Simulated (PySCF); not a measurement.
An unknown gives this computed stick spectrum. Level of theory: PySCF, TDDFT CAM-B3LYP/def2-SVPD, vertical, gas phase, core orbitals frozen in the response. Geometries: PBE0-D3(BJ)/def2-SVP, one conformer each.

| state | ν̃ (cm⁻¹) | f | main configurations (H = HOMO, L = LUMO) |
| --- | --- | --- | --- |
| S1 | 61590 | 0.016 | H→L (83%), H→L+1 (9%) |
| S2 | 64010 | 0.011 | H→L+1 (31%), H-1→L (28%), H→L+2 (27%) |
| S3 | 64630 | 0.0051 | H→L+1 (38%), H-1→L (29%) |
| S4 | 66470 | 0.051 | H→L+2 (43%), H-1→L+1 (17%), H-1→L (14%) |
| S5 | 66750 | 0.059 | H-1→L+1 (45%), H→L+3 (15%), H→L+4 (10%) |
| S6 | 67710 | 0.016 | H→L+3 (32%), H-2→L (20%), H-2→L+1 (11%) |
| S7 | 68460 | 0.089 | H-1→L+2 (27%), H→L+3 (18%), H-2→L (18%) |
| S8 | 68960 | 0.043 | H-1→L+2 (21%), H-2→L (18%), H-1→L+3 (10%) |
| S9 | 70340 | 0.0080 | H-2→L+2 (44%), H-2→L+3 (10%), H-2→L+1 (8%) |
| S10 | 70520 | 0.033 | H-3→L (36%), H-2→L+1 (21%), H-3→L+1 (13%) |

**Question.** Which structure fits? All have the formula C5H12Si.
A. `C=C(C)CC[SiH3]`
B. `C=CCCC[SiH3]`
C. `C[SiH]1CCCC1`
D. `C=C[Si](C)(C)C`

**Answer.** C. Its S1, at 7.64 eV, is the highest among the candidates; the nearest of the others has S1 at 7.30 eV. S1 is HOMO→LUMO (83%), HOMO→LUMO+1 (9%). Löwdin shares by element: HOMO carbon 53% or more, silicon 20% (atoms not listed hold the other 26%); LUMO carbon 24% or more, silicon 18% (atoms not listed hold the other 58%). At the same level the other candidates give, for their lowest levels:
- `C=CCCC[SiH3]`: 7.30 eV (f 0.040); 7.37 eV (f 0.527); 7.77 eV (f 0.006); 7.82 eV (f 0.031); 8.06 eV (f 0.002); T1 4.36 eV; HOMO -8.76, LUMO 1.18 eV
- `C=C[Si](C)(C)C`: 6.59 eV (f 0.004); 7.15 eV (f 0.452); 7.43 eV (f 0.073); 7.82 eV (f 0.020); 7.98 eV (f 0.010); T1 4.23 eV; HOMO -8.94, LUMO 0.95 eV
- `C=C(C)CC[SiH3]`: 6.89 eV (f 0.115); 7.06 eV (f 0.191); 7.67 eV (f 0.017); 7.91 eV (f 0.027); 7.95 eV (f 0.004); T1 4.29 eV; HOMO -8.50, LUMO 1.10 eV
Triplets come from the Tamm–Dancoff approximation.

Cost: 4 timed runs behind this (TDDFT CAM-B3LYP/def2-SVPD; inputs of 18 atoms) took 63 s to 3.9 min of wall time each, on one thread of Intel Xeon Platinum 8488C or Intel Xeon at 2.5 GHz (where recorded). Some hosts were shared with other jobs, which can slow a run.
